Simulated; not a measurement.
Species: Am. Configuration: [Rn] 5f7 7s2 (the NIST ground configuration). Calculated with a radial shooting solver on a logarithmic mesh with Libxc functionals: scalar-relativistic Kohn-Sham, BLYP, spin-polarised, spherical densities, point nucleus; open shells are filled with parallel spins first (spin-orbit coupling, left out, can overturn this in heavy ions).

Unscreened Slater integrals over Kohn-Sham orbitals (eV). They are taken over the spin-up orbitals.

integral     value
F0(5f,5f)   18.774
F2(5f,5f)   9.0984
F4(5f,5f)   5.8681
F6(5f,5f)   4.2827
F0(5f,7s)   7.7789
G3(5f,7s)  0.48605
F0(5f,6p)   15.603
F2(5f,6p)   7.0147
G2(5f,6p)   4.9244
G4(5f,6p)   3.5638
F0(5f,6s)   18.030
G3(5f,6s)   5.8307
F0(7s,7s)   6.1173
F0(7s,6p)   7.6107
G1(7s,6p)  0.70646
F0(7s,6s)   7.7696
G0(7s,6s)  0.26375
F0(6p,6p)   14.127
F2(6p,6p)   7.6847
F0(6p,6s)   15.549
G1(6p,6s)   9.5304
F0(6s,6s)   17.716

Derived for the open shells (J is the average intra-shell exchange parameter used in DFT+U). 5f: F4/F2 = 0.645, F6/F2 = 0.471, J = (286 F2 + 195 F4 + 250 F6)/6435 = 0.7486 eV.

Timing: the calculation behind this took 0.43 s (wall time) on one thread (processor not recorded).
